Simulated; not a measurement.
`COB(N)OC` + `[SH][Ge][Cl]` → `C[S][Ge][Cl]` + `COB(N)O`  (substitution at a C–O bond)

Gas-phase electronic energies from the program, PBE0-D4/def2-TZVP geometries. CBS: MP2 limit from def2 TZ/QZ plus the TZ coupled-cluster correction, frozen cores. DFT in def2-TZVPP. For Ge outer-core shells are correlated without core-valence functions, which leaves a few kJ/mol of doubt a bond. Scalar relativity is left out up to krypton. One conformer a species, not always the lowest.

```tsv
level	ΔE (kJ/mol)
BLYP-D4	-46.0
PBE-QIDH	-49.9
```

What does CCSD(T)/CBS give? (Estimate.)

The program gave: -49.8 kJ/mol. The listed levels differ from it by 3.8, -0.1 kJ/mol.

Largest T1 diagnostic among the species: 0.014.

From BLYP to BHLYP (50 % exact exchange), in def2-TZVPP and without D4, ΔE moves by +3.6 kJ/mol. In def2-TZVPP, CCSD(T) changes the Hartree–Fock value by −14.1 kJ/mol (the triples alone add −3.2 kJ/mol) and MP2 changes it by −21.9 kJ/mol.

CCSD(T)/CBS has its own doubt, a few kJ/mol and more with outer-core shells, so smaller differences from it don't rank the levels.

Wall times of runs on species here (4 to 14 atoms): BLYP-D4/def2-TZVPP single point (4 runs), 0.75 to 2 s each; PBE0-D4/def2-TZVP vibrational analysis (4 runs), 20 s to 2.2 min each. They ran on 2 to 8 threads of Arm Neoverse V1 or Arm Neoverse V2 (where recorded). Some hosts were shared, and the program was a development build.
